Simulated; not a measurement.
`CBB(C)[SiH3]` + H₂O → `CB(O)[SiH3]` + `BC`  (formal hydrolysis of a B–B bond)

Program: an electronic-structure code. Geometries: PBE0-D4/def2-TZVP. ΔE: electronic, gas phase. CCSD(T)/CBS is the MP2 limit (def2-TZVPP, def2-QZVPP) plus CCSD(T) − MP2 in def2-TZVPP, frozen cores. This one scheme is used for every species. DFT in def2-TZVPP. B3LYP here is the variant with VWN-RPA as its local correlation; programs differ in this. Each species was taken in one conformer, which may not be the lowest.

`CBB(C)[SiH3]`:

Cartesian coordinates in Å:
```
C -0.784 1.690 -1.411
B -1.065 0.597 -0.324
B -0.071 -0.588 0.179
C 0.173 -2.058 -0.289
Si 1.083 0.125 1.706
H -0.965 2.698 -1.024
H -1.537 1.549 -2.199
H 0.200 1.659 -1.880
H -2.100 0.706 0.294
H 0.951 -1.962 -1.064
H 0.581 -2.735 0.464
H -0.684 -2.526 -0.778
H 0.823 -0.673 2.939
H 2.522 -0.044 1.345
H 0.871 1.561 2.041
```

H₂O:

Cartesian coordinates in Å:
```
O 0.098 0.372 -0.057
H -0.349 -0.004 0.704
H 0.251 -0.368 -0.647
```

`CB(O)[SiH3]`:

```xyz
11

C     0.342    0.108    1.616
B     0.541    0.077    0.066
O     1.804    0.234   -0.412
Si   -1.024   -0.188   -1.222
H    -0.358    0.904    1.897
H    -0.122   -0.822    1.963
H     1.278    0.257    2.160
H     1.866    0.207   -1.370
H    -0.566   -0.186   -2.645
H    -2.040    0.893   -1.076
H    -1.719   -1.484   -0.977
```

`BC`:

Z-matrix (Å, degrees):
```
C
B 1 1.548
H 1 1.091 2 115.2
H 1 1.105 2 103.3 3 -114.8
H 1 1.091 2 115.2 3 130.4
H 2 1.199 1 120.9 3 -157.0
H 2 1.199 1 120.9 3 26.7
```

**Question.** Is it downhill or uphill in electronic energy at CCSD(T)/CBS, and by how much? (An estimate is asked.)

**Answer.** The program gave: Downhill: ΔE = -137.4 kJ/mol.

**Question.** What do these levels give: PBE0-D4, B3LYP-D4, B2PLYP, r2SCAN, B3LYP, HF/def2-QZVPP? (An estimate is asked.)

**Answer.** Computed: PBE0-D4 -130.1, B3LYP-D4 -139.4, B2PLYP -148.0, r2SCAN -136.3, B3LYP -146.6, HF/def2-QZVPP -162.5 kJ/mol.

Largest T1 diagnostic among the species: 0.013.

In def2-TZVPP, CCSD(T) changes the Hartree–Fock value by +20.0 kJ/mol (the triples alone add +1.6 kJ/mol) and MP2 changes it by +17.4 kJ/mol. The D4 term adds +7.2 kJ/mol with B3LYP and +4.4 kJ/mol with PBE0; it sums over pairs of atoms, weighted by their polarisabilities, and B3LYP, whose exchange is more repulsive, gets the larger term.

Wall-clock times of runs on species here (3 to 15 atoms): PBE0-D4/def2-TZVPP single point (4 runs), 0.2 to 3.9 s each on 2 to 4 threads; CCSD(T)/def2-QZVPP single point (2 runs), 1.4 to 6.5 s each on 2 threads, plus one NVIDIA H100 GPU for one of the runs; B3LYP-D4/def2-TZVPP single point (4 runs), 0.25 to 6.5 s each on 2 to 4 threads; PBE0-D4/def2-TZVP relaxation (4 runs), 0.8 to 78 s each on 2 to 4 threads; PBE0-D4/def2-TZVP vibrational analysis (3 runs), 0.8 s to 3.1 min each on 2 threads; CCSD(T)/def2-TZVPP single point (4 runs), 0.3 s to 17 min each on 2 to 4 threads. They ran on Arm Neoverse V2 or Intel Xeon Platinum 8259CL (where recorded). Some hosts and some GPUs were shared, so the times are rough. The program was a development build.
